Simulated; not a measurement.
Reactions of C₄H₄Ge, SMILES `C#[C][GeH2][C]#C`.

Gas-phase electronic energies from the program, PBE0-D4/def2-TZVP geometries. CCSD(T)/CBS adds triple-zeta CCSD(T) − MP2 to the extrapolated MP2 energy (def2 sets, frozen cores). This one scheme is used for every species. For Ge, Se outer-core shells are correlated without core-valence functions, which leaves a few kJ/mol of doubt a bond. Scalar relativity is left out up to krypton. Each species was taken in one conformer, which may not be the lowest.

```tsv
reaction	HF/CBS(def2) (kJ/mol)
`C#[C][GeH2][C]#C` + H₂ → `C#[C][GeH3]` + `C#C`	-21
`C#[C][GeH2][C]#C` + H₂O → `C#[C][GeH2][OH]` + `C#C`	-17
`C#[C][GeH2][C]#C` + `[SiH3][SeH]` → `C#C[Se][SiH3]` + `C#[C][GeH3]`	62
`C#[C][GeH2][C]#C` → `C#CC#C` + `[GeH2]`	184
```

Task: Give the CCSD(T)/CBS values in the same order. (Estimate.)

Result: Computed: -3, -2, 54, 201 kJ/mol.

Largest T1 diagnostic: 0.014, for `C#CC#C`.

Wall times of runs on species here: PBE0-D4/def2-TZVP vibrational analysis (10 runs), 0.15 s to 2.4 min each. They ran on 2 to 4 threads of Arm Neoverse V1 or Arm Neoverse V2 (where recorded). Some shared hosts; development build.
